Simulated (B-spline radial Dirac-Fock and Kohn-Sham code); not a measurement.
# Cf³⁺: non-radiative channels of the K vacancy

System: Cf³⁺, [Rn] 5f8 7p1 (an excited configuration).

These are calculated numbers from a B-spline atomic structure program; the model is independent-particle rates on relativistic LDA orbitals of the hole state (multipoles up to L = 3, Coulomb Auger matrix elements, transition energies from Dirac-Fock). Kinetic energies are configuration averages from the vacuum level; the two-hole energies are estimated from single-hole states. The rates lack the Breit term, which in heavy atoms raises K-L1L1 and K-L1L2.

```tsv
transition	kinetic energy (eV)	width (meV)	share (%)
K-L1L1	82495.6	250	10.8
K-L1L2	83409.2	417	18.0
K-L2L2	84206.1	22.8	1.0
K-L1L3	88662.4	185	8.0
K-L2L3	89503.1	394	17.1
K-L3L3	94745.6	114	4.9
K-L1M1	101964.2	104	4.5
K-L1M2	102356.7	98.9	4.3
K-L2M1	102861.5	69.4	3.0
K-L1M3	103608.8	47.1	2.0
K-L2M3	104512.1	85.0	3.7
K-L1N1	106986.0	28.1	1.2
K-L1N2	107172.7	26.9	1.2
K-L3M1	108071.7	29.3	1.3
K-L3M2	108470.5	70.8	3.1
K-L3M3	109726.3	49.4	2.1
```

The listed channels hold 86 % of the non-radiative rate. Summed by principal shells, of 2.31 eV in all: KLL 59.8 %, KLM 26.1 %, KLN 7.0 %, KMM 2.7 %, KLO 1.8 %, KMN 1.4 %.
